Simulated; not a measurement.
Reaction (formal exchange of groups at a B–C bond): `CC(Cl)B(F)F` + `C=CF` → boron trifluoride + `C=CC(C)Cl`

Gas-phase electronic energies from the program, PBE0-D4/def2-TZVP geometries. CCSD(T)/CBS adds triple-zeta CCSD(T) − MP2 to the extrapolated MP2 energy (def2 sets, frozen cores). This one scheme is used for every species. Functionals use def2-TZVPP. B3LYP here is the variant with VWN-RPA as its local correlation; programs differ in this. HSE06 is defined as in plane-wave codes. One conformer a species, not always the lowest.

```
             level  ΔE (kJ/mol)  difference from CCSD(T)/CBS
       LDA (SPW92)       -174.2                         18.6
            PBE-D4       -170.8                         22.0
         revPBE-D4       -173.5                         19.3
           BLYP-D4       -174.2                         18.6
         r2SCAN-D4       -180.8                         12.0
            B97M-V       -184.8                          8.0
           PBE0-D4       -180.2                         12.6
          B3LYP-D4       -181.0                         11.8
        r2SCANh-D4       -183.6                          9.2
        r2SCAN0-D4       -187.5                          5.3
          HSE06-D4       -180.2                         12.6
          BHLYP-D4       -189.5                          3.3
      CAM-B3LYP-D4       -182.0                         10.8
           ωB97X-V       -178.0                         14.8
            B2PLYP       -187.3                          5.5
          PBE-QIDH       -192.4                          0.4
               PBE       -168.8                         24.0
            revPBE       -166.6                         26.2
              BLYP       -169.8                         23.0
            r2SCAN       -180.1                         12.7
              PBE0       -178.4                         14.4
             B3LYP       -177.9                         14.9
           r2SCANh       -182.9                          9.9
             HSE06       -178.5                         14.3
             BHLYP       -187.5                          5.3
         CAM-B3LYP       -180.2                         12.6
           LC-ωPBE       -177.1                         15.7
RPA@PBE/def2-TZVPP       -183.8                          9.0
       HF/def2-SVP       -192.2                          0.6
      MP2/def2-SVP       -209.2                        -16.4
     CCSD/def2-SVP       -197.7                         -4.9
     HF/def2-TZVPP       -195.4                         -2.6
SCS-MP2/def2-TZVPP       -198.5                         -5.7
   CCSD/def2-TZVPP       -193.1                         -0.3
CCSD(T)/def2-TZVPP       -192.2                          0.6
     HF/def2-QZVPP       -196.3                         -3.5
SCS-MP2/def2-QZVPP       -199.5                         -6.7
      HF/CBS(def2)       -196.4                         -3.6
     MP2/CBS(def2)       -204.3                        -11.5
    CCSD/CBS(def2)       -193.8                         -1.0
       CCSD(T)/CBS       -192.8                            0
```

Largest T1 diagnostic among the species: 0.012.

From PBE to PBE0 (25 % exact exchange), in def2-TZVPP and without D4, ΔE moves by −9.6 kJ/mol. Leaving LDA and LC-ωPBE aside and taking each functional with its dispersion term where it has one, the values spread over 21.5 kJ/mol, from PBE-QIDH to PBE-D4. LDA lies −5.4 kJ/mol from PBE without D4. The D4 term adds −3.1 kJ/mol with B3LYP and −1.8 kJ/mol with PBE0; it sums over pairs of atoms, weighted by their polarisabilities, and B3LYP, whose exchange is more repulsive, gets the larger term.

CCSD(T)/CBS has its own doubt, a few kJ/mol and more with outer-core shells, so smaller differences from it don't rank the levels.

Wall-clock times of runs on species here (4 to 12 atoms): HSE06-D4/def2-TZVPP single point, 1.1 s on 2 threads; PBE0-D4/def2-TZVPP single point (4 runs), 0.35 to 3.2 s each on 2 to 4 threads; CCSD(T)/def2-SVP single point (4 runs), 0.35 to 7 s each on 2 to 4 threads; r2SCAN0-D4/def2-TZVPP single point (4 runs), 0.55 to 6 s each on 2 to 4 threads; CCSD(T)/def2-QZVPP single point, 14 s on 4 threads; PBE0-D4/def2-TZVP vibrational analysis (4 runs), 5.5 s to 2.8 min each on 2 to 4 threads. They ran on Arm Neoverse V1 or Intel Xeon 6975P-C (where recorded). Some hosts were shared, so the times are rough. The program was a development build.
